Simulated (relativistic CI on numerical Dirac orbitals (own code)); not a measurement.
# Inner-shell lines of Ir63+

These numbers are calculated, not measured: Dirac-Coulomb-Breit CI, separate exchange-only KLI orbitals for each configuration, a model potential for QED, unscaled Slater integrals (own radial code, finite nucleus).

CI space (outside the closed core 2s2 2p6): 1s²3s²3p², 1s3s²3p³, 1s3s²3p²4p, 1s3s3p⁴, 1s²3s3p³, 1s3s3p³4p. Levels of other configurations are missing.

The table holds the strongest lines. The upper levels have an inner-shell vacancy. Auger decay, open to those above the ionisation limit, is not computed, and radiative decays to configurations outside the model are missing too. Absolute energies can be off by a few tenths of a per cent, so close lines can change order. LS names give the leading component, which can be well under half, for lower levels too. Brackets number the levels in order of energy.

```csv
E (eV),Upper,Lower,A (s⁻¹),gA (s⁻¹)
74092.0,1s3s²3p³ ³P°2 [16],1s²3s²3p² ¹D2 [3],2.10e+15,1.05e+16
74099.5,1s3s²3p³ ⁵S°2 [18],1s²3s²3p² ³P2 [6],1.87e+15,9.34e+15
74102.3,1s3s²3p³ ³P°2 [16],1s²3s²3p² ³P1 [2],2.15e+15,1.08e+16
74105.1,1s3s²3p³ ¹P°1 [17],1s²3s²3p² ¹D2 [3],3.70e+15,1.11e+16
74108.0,1s3s²3p³ ³D°3 [19],1s²3s²3p² ³P2 [6],2.88e+15,2.01e+16
74110.8,1s3s²3p³ ³S°1 [20],1s²3s²3p² ³P2 [6],2.97e+15,8.92e+15
74516.6,1s3s3p⁴ ⁵P3 [24],1s²3s3p³ ³P°2 [4],1.70e+15,1.19e+16
74532.0,1s3s²3p³ ⁵S°2 [18],1s²3s²3p² ¹D2 [3],1.26e+15,6.30e+15
74538.5,1s3s²3p³ ¹P°1 [17],1s²3s²3p² ³P0 [1],5.90e+15,1.77e+16
74540.5,1s3s²3p³ ³D°3 [19],1s²3s²3p² ¹D2 [3],1.55e+15,1.09e+16
74541.9,1s3s3p⁴ ³D1 [27],1s²3s3p³ ³D°1 [5],7.77e+15,2.33e+16
74547.9,1s3s3p⁴ ³P2 [25],1s²3s3p³ ³P°2 [4],7.83e+15,3.91e+16
74548.4,1s3s3p⁴ ³P2 [28],1s²3s3p³ ³D°1 [5],1.54e+15,7.68e+15
74553.7,1s3s²3p³ ³S°1 [20],1s²3s²3p² ³P1 [2],7.33e+15,2.20e+16
74562.2,1s3s²3p³ ¹D°2 [21],1s²3s²3p² ¹D2 [3],6.83e+15,3.41e+16
74564.7,1s3s²3p³ ³P°1 [22],1s²3s²3p² ¹D2 [3],3.73e+15,1.12e+16
74565.5,1s3s3p⁴ ³S1 [26],1s²3s3p³ ³P°2 [4],3.80e+15,1.14e+16
74572.5,1s3s²3p³ ¹D°2 [21],1s²3s²3p² ³P1 [2],1.45e+15,7.25e+15
74572.8,1s3s²3p³ ³P°2 [30],1s²3s²3p² ³P2 [6],4.59e+15,2.29e+16
74585.4,1s3s²3p³ ¹P°1 [31],1s²3s²3p² ³P2 [6],7.31e+15,2.19e+16
77474.0,1s3s3p³4p ³D3 [54],1s²3s3p³ ³P°2 [4],1.04e+15,7.25e+15
77502.0,1s3s²3p²4p ³D°3 [48],1s²3s²3p² ¹D2 [3],1.03e+15,7.24e+15
77534.1,1s3s²3p²4p ³D°3 [90],1s²3s²3p² ³P2 [6],1.05e+15,7.35e+15
77660.1,1s3s3p³4p ³P2 [77],1s²3s3p³ ³P°2 [4],1.21e+15,6.05e+15
77664.0,1s3s3p³4p ⁵P3 [78],1s²3s3p³ ³P°2 [4],1.13e+15,7.89e+15
77669.7,1s3s3p³4p ³P1 [79],1s²3s3p³ ³P°2 [4],2.23e+15,6.68e+15
77679.4,1s3s²3p²4p ³D°1 [45],1s²3s²3p² ³P0 [1],2.34e+15,7.02e+15
77683.5,1s3s3p³4p ³P1 [87],1s²3s3p³ ³D°1 [5],1.89e+15,5.66e+15
77684.1,1s3s3p³4p ⁵P3 [80],1s²3s3p³ ³P°2 [4],9.24e+14,6.47e+15
77694.8,1s3s²3p²4p ³D°3 [66],1s²3s²3p² ¹D2 [3],9.07e+14,6.35e+15
77698.0,1s3s²3p²4p ³P°2 [63],1s²3s²3p² ³P1 [2],1.69e+15,8.43e+15
77705.6,1s3s²3p²4p ³F°3 [70],1s²3s²3p² ¹D2 [3],1.37e+15,9.58e+15
77713.8,1s3s²3p²4p ³D°2 [74],1s²3s²3p² ¹D2 [3],1.11e+15,5.54e+15
77720.7,1s3s²3p²4p ³P°2 [112],1s²3s²3p² ³P2 [6],2.16e+15,1.08e+16
77724.3,1s3s²3p²4p ³D°3 [115],1s²3s²3p² ³P2 [6],1.70e+15,1.19e+16
```

Timing: the run behind this took 0.62 s (wall time) on one thread (processor not recorded).
